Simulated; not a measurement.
A set of 12 reactions (ligand exchange), with CCSD(T)/CBS values in kJ/mol:

```csv
reaction,ΔE
`C[O][Mg][CH3]` + HBr → `C[O][Mg][Br]` + CH₄,-222.6
`OBN[SiH3]` + `[OH][Sc]([OH])[OH]` → `[OH][Sc]([OH])[O][SiH3]` + `NBO`,-70.0
`[F][Zn][BH][SiH3]` + `[OH][Sc]([F])[F]` → `[F][Sc]([F])[O][SiH3]` + `[BH2][Zn][F]`,-119.2
`FC1([SeH])C[SiH2]1` + PH₃ → `P[SeH]` + `FC1C[SiH2]1`,-44.7
`B[Si](F)(F)F` + `O[SiH](S)Cl` → `BO[SiH](S)Cl` + `F[SiH](F)F`,-159.0
`B[Se][SiH2][SiH3]` + `BN` → `BN[SiH2][SiH3]` + `B[SeH]`,27.5
`FC/C=N\[SiH3]` + `[OH][Al]([Cl])[Br]` → `[SiH3][O][Al]([Cl])[Br]` + `N=CCF`,-83.6
`[SnH3][CH2][SnH3]` + HCl → `[Cl][SnH3]` + `[CH3][SnH3]`,-100.7
`B[O][AlH][BH2]` + `[SH][GaH][Cl]` → `B[S][GaH][Cl]` + `[BH2][AlH][OH]`,53.9
`FC([SiH3])Br` + `NB[SeH]` → `NB[Se][SiH3]` + `FCBr`,-76.9
`CN[CH2][GeH3]` + `N[SiH3]` → `[SiH3][NH][GeH3]` + `CNC`,-28.7
`C=[C]([AlH2])[GeH3]` + `CC#CO` → `CC#C[O][GeH3]` + `C=[CH][AlH2]`,-41.0
```

Calculated with an electronic-structure code (gas phase, PBE0-D4/def2-TZVP geometries, no zero-point term in ΔE). CCSD(T)/CBS is the MP2 limit (def2-TZVPP, def2-QZVPP) plus CCSD(T) − MP2 in def2-TZVPP, frozen cores. This one scheme is used for every species. Functionals use def2-TZVPP. B3LYP here is the variant with VWN-RPA as its local correlation; programs differ in this. def2 core potentials past Kr. For Br, Ga, Ge, Mg, Sc, Se, Sn outer-core shells are correlated without core-valence functions, which leaves a few kJ/mol of doubt a bond. Scalar relativity is left out up to krypton. One conformer a species, not always the lowest.

Give the mean, mean absolute and largest difference (level minus CCSD(T)/CBS, kJ/mol) for: PBE-D4, r2SCAN-D4, PBE0-D4, B3LYP-D4, ωB97M-V, r2SCAN, MP2/def2-TZVPP, SCS-MP2/def2-TZVPP, CCSD/def2-TZVPP, MP2/def2-QZVPP, SCS-MP2/def2-QZVPP, HF/CBS(def2), MP2/CBS(def2), CCSD/CBS(def2). (Best estimate.)

The program gave:
| level | mean | mean absolute | largest |
| --- | --- | --- | --- |
| PBE-D4 | 5.8 | 7.9 | 27.0 |
| r2SCAN-D4 | -0.8 | 4.0 | -11.9 |
| PBE0-D4 | 2.1 | 5.5 | 18.0 |
| B3LYP-D4 | -1.3 | 3.9 | -11.4 |
| ωB97M-V | -0.1 | 3.0 | -8.1 |
| r2SCAN | -1.0 | 4.2 | -13.2 |
| MP2/def2-TZVPP | -1.2 | 3.7 | -8.4 |
| SCS-MP2/def2-TZVPP | -3.3 | 4.7 | -10.7 |
| CCSD/def2-TZVPP | -1.5 | 3.0 | -6.7 |
| MP2/def2-QZVPP | -1.6 | 3.5 | -8.0 |
| SCS-MP2/def2-QZVPP | -3.8 | 4.4 | -12.4 |
| HF/CBS(def2) | -15.7 | 19.9 | -36.3 |
| MP2/CBS(def2) | -1.3 | 3.4 | -7.1 |
| CCSD/CBS(def2) | -1.6 | 2.4 | -4.0 |

The largest T1 diagnostic in the set is 0.017, for `[OH][Sc]([F])[F]` (customary mark 0.02).

CCSD(T)/CBS is a level of theory with its own doubt, and the functionals carry their triple-zeta basis error, so these figures describe this set and don't rank the functionals.

Wall times of runs on species here (2 to 13 atoms): PBE-D4/def2-TZVPP single point (48 runs), 0.25 to 8 s each; B3LYP-D4/def2-TZVPP single point (48 runs), 0.25 to 14 s each; B97M-V/def2-TZVPP single point (41 runs), 0.7 to 18 s each; wB97M-V/def2-TZVPP single point (48 runs), 0.8 to 26 s each; PBE0-D4/def2-TZVP relaxation (48 runs), 0.65 to 55 s each; PBE0-D4/def2-TZVP vibrational analysis (41 runs), 1.5 s to 6.9 min each. They ran on 2 to 4 threads of various AMD EPYC, Arm Neoverse and Intel Xeon processors (where recorded). Some hosts were shared with other jobs. The program was a development build.
